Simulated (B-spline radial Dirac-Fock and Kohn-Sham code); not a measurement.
## Successive ionisation energies of plutonium: Dirac-Fock against NIST

These are calculated numbers from a radial B-spline solver; the model is ΔSCF Dirac-Fock with Breit, self-energy and vacuum polarisation, finite nucleus, configuration average. Each value is the difference of the configuration-average energies of two neighbouring ions in their tabulated ground configurations. Correlation and solid-state effects are left out. NIST's values refer to the lowest levels; many for high charge states are themselves semi-empirical or theoretical. Where a p, d or f shell is open in either ion the computed value averages over both j values and all terms, while the table refers to the lowest levels; that difference holds spin-orbit splitting (largest in heavy or highly charged ions), term energies where several electrons share open shells, and correlation, and it can reach 10 % or more.

| ion | configuration | computed (eV) | NIST (eV) | kind | NIST − computed (eV) |
| --- | --- | --- | --- | --- | --- |
| Pu¹⁰⁺ | [Xe] 4f14 5d10 5f2 6s2 6p2 | 148.3 | 159 ± 8 | theoretical | +10.70 |
| Pu¹¹⁺ | [Xe] 4f14 5d10 5f1 6s2 6p2 | 169.3 | 179 ± 9 | theoretical | +9.67 |
| Pu¹²⁺ | [Xe] 4f14 5d10 6s2 6p2 | 190.3 | 200 ± 3 | theoretical | +9.73 |
| Pu¹³⁺ | [Xe] 4f14 5d10 6s2 6p1 | 206.5 | 219 ± 3 | theoretical | +12.48 |
| Pu¹⁴⁺ | [Xe] 4f14 5d10 6s2 | 258.2 | 258 ± 3 | theoretical | -0.17 |
| Pu¹⁵⁺ | [Xe] 4f14 5d10 6s1 | 277.6 | 278 ± 3 | theoretical | +0.41 |
| Pu¹⁶⁺ | [Xe] 4f14 5d10 | 393.7 | 389 ± 3 | theoretical | -4.66 |
| Pu¹⁷⁺ | [Xe] 4f14 5d9 | 421.5 | 416 ± 3 | theoretical | -5.54 |
| Pu¹⁸⁺ | [Xe] 4f14 5d8 | 449.9 | 444 ± 3 | theoretical | -5.86 |
| Pu¹⁹⁺ | [Xe] 4f14 5d7 | 478.6 | 474 ± 4 | theoretical | -4.62 |

Q: Where in this range is the largest relative jump, and why?

A: From Pu¹⁵⁺ (277.6 eV) to Pu¹⁶⁺ (393.7 eV), a factor of 1.42. The configuration goes from [Xe] 4f14 5d10 6s1 to [Xe] 4f14 5d10, so the next electron comes out of a deeper subshell.
